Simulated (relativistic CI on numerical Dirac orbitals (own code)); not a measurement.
# What each ingredient does to the levels of Cn XXXIV

Base calculation: Dirac-Coulomb-Breit CI, KLI orbitals optimised for each configuration, model QED (radiative potential, 1s self-energy scaled to tabulated hydrogen-like ionisation energies up to Z = 110 and extrapolated), unscaled Slater integrals.

Configurations in the expansion (outside the closed core [Kr] 4d10 4f14): 5s²5p⁶5d¹⁰5f, 5s²5p⁶5d¹⁰6s, 5s²5p⁶5d¹⁰5g, 5s²5p⁶5d¹⁰6p, 5s²5p⁶5d⁹5f², 5s²5p⁶5d⁹5f6s, 5s²5p⁶5d¹⁰6d, 5s²5p⁶5d⁹5f5g, 5s²5p⁵5d¹⁰5f², 5s²5p⁶5d⁹5f6p, 5s²5p⁶5d¹⁰7s, 5s²5p⁶5d¹⁰6f, 5s²5p⁶5d¹⁰7p, 5s²5p⁵5d¹⁰5f5g, 5s²5p⁶5d¹⁰6g, 5s5p⁶5d¹⁰5f², 5s²5p⁶5d¹⁰7d, 5s²5p⁵5d¹⁰5f6s, 5s²5p⁶5d¹⁰8s. Double excitations out of closed p, d and f shells are left out; levels of such configurations are missing from the list, as are those of other unlisted configurations, and high levels can miss mixing partners.

The lowest level and the first level of each name with at least 55 % of one term (blank where a level has no safe partner in the second run):

| Level | Base (cm⁻¹) | Shift (cm⁻¹) |
| --- | --- | --- |
| 5s²5p⁶5d¹⁰5f ²F°5/2 | 0 | 0 |
| 5s²5p⁶5d¹⁰5f ²F°7/2 | 73224 | -96 |
| 5s²5p⁶5d¹⁰6s ²S1/2 | 213696 | +1685 |
| 5s²5p⁶5d¹⁰6p ²P°1/2 | 640070 | -1980 |
| 5s²5p⁶5d¹⁰6p ²P°3/2 | 1382013 | -1663 |
| 5s²5p⁶5d⁹5f² ⁴F3/2 | 1595084 | -12502 |
| 5s²5p⁶5d⁹5f² ⁴P1/2 | 1660879 | -11995 |
| 5s²5p⁶5d⁹5f² ⁴K15/2 | 1682102 | -9803 |
| 5s²5p⁶5d⁹5f² ²L17/2 | 1702360 | -9323 |
| 5s²5p⁶5d⁹5f² ²D3/2 | 1712419 | -12216 |
| 5s²5p⁶5d⁹5f² ⁴K17/2 | 1755079 | -9346 |
| 5s²5p⁶5d⁹5f6s ⁴P°1/2 | 1806227 | -13147 |

At this charge transitions that keep the count of f electrons are usually good to a few per cent. Terms inside the open d or f shell come out 10 to 20 % too wide with unscaled integrals. Levels that differ in their count of f electrons can be misplaced by several ten thousand cm⁻¹, since the correlation energy of f electrons is missing or only estimated; rates across such gaps can be off by orders of magnitude.

**Question.** One thing was changed in a second run, which moved the levels as shown. Which?
A. QED terms removed
B. configuration mixing switched off
C. Breit term removed

**Answer.** B. Configuration mixing switched off. Without mixing, levels that were pushed by configurations of the same parity and J return to their single-configuration places.

LS names give the leading component of a level, which can be under half, so a name can repeat, a term be missing and a line seem to break the LS rules.

Time and hardware: two timed runs behind this needed 2.3 s of wall time each, on one thread of AMD EPYC 7B13 (Zen 3). The hosts were shared with other jobs.
